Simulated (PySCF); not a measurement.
C5H7NSi.
Geometry (GFN2-xTB, normal-mode sample at 300 K, Å), atoms numbered from 1 in this order:
```
atom  x, y, z in Å
Si1    2.294   -0.109   -0.061
C2     0.428    0.141   -0.035
C3    -0.384    1.243    0.065
C4    -1.767    1.082    0.271
N5    -2.445   -0.003    0.072
C6    -1.739   -1.111   -0.057
C7    -0.288   -1.045   -0.138
H8     2.472   -1.138    0.903
H9     2.770   -0.478   -1.389
H10    2.815    1.221    0.063
H11   -0.010    2.251    0.171
H12   -2.396    1.922    0.394
H13   -2.204   -2.167   -0.232
H14    0.307   -1.945   -0.266
```

The calculation used PySCF 2.14.0, density-fitted response routines, TDDFT PBE0/def2-SVPD, vertical, gas phase, core orbitals frozen in the response. This is a thermally displaced structure (GFN2-xTB, normal-mode sample at 300 K), isolated molecule.

Ground-to-excited transition dipoles (e·a0, same axes as the geometry; the sign carries no meaning), for the states with f of 0.002 or more among the lowest 5:

```
state  E (hartree)      μx      μy      μz
   S1       0.1692   0.082   0.081  -0.188
   S3       0.1941   0.022   0.610   0.090
   S4       0.2221   0.526   0.096  -0.084
   S5       0.2410  -0.314  -0.080   0.041
```

(1) Work out the oscillator strengths.

(2) Which bond between heavy atoms lies closest to the direction of the S3 transition dipole?

(3) What angle do the transition dipoles of S3 and S4 make?

(4) How is the summed strength of these states shared among x, y and z?

(5) What peak molar absorption coefficient would the strongest computed level give as a lone Gaussian band 0.3 eV wide at half height?

## Answers

(1) f = (2/3) ΔE |μ|² with ΔE in hartree (27.2114 eV).

| state | \|μ\|² (au) | \|μ\| (D) | f |
| --- | --- | --- | --- |
| S1 | 0.049 | 0.56 | 0.005 |
| S3 | 0.381 | 1.57 | 0.049 |
| S4 | 0.293 | 1.38 | 0.043 |
| S5 | 0.106 | 0.83 | 0.017 |

(2) C2–C7 and C4–N5, at 29° from it; next N5–C6 at 34°.

(3) |cos θ| = |μa·μb| / (|μa| |μb|) = 0.19, so θ ≈ 79° (taken between 0 and 90°, since the signs are arbitrary).

(4) (2/3) Σ ΔE μα² gives 0.058 for x, 0.051 for y and 0.006 for z, 0.115 in all.

(5) ε(max) = 2.175×10⁸ f / FWHM, with the width in cm⁻¹. S3: 2.175×10⁸ × 0.0493 / 2420 ≈ 4400 L mol⁻¹ cm⁻¹.

Time and hardware: the TDDFT PBE0/def2-SVPD run behind this (14 atoms in its input) took 25 s on one thread (processor not recorded).
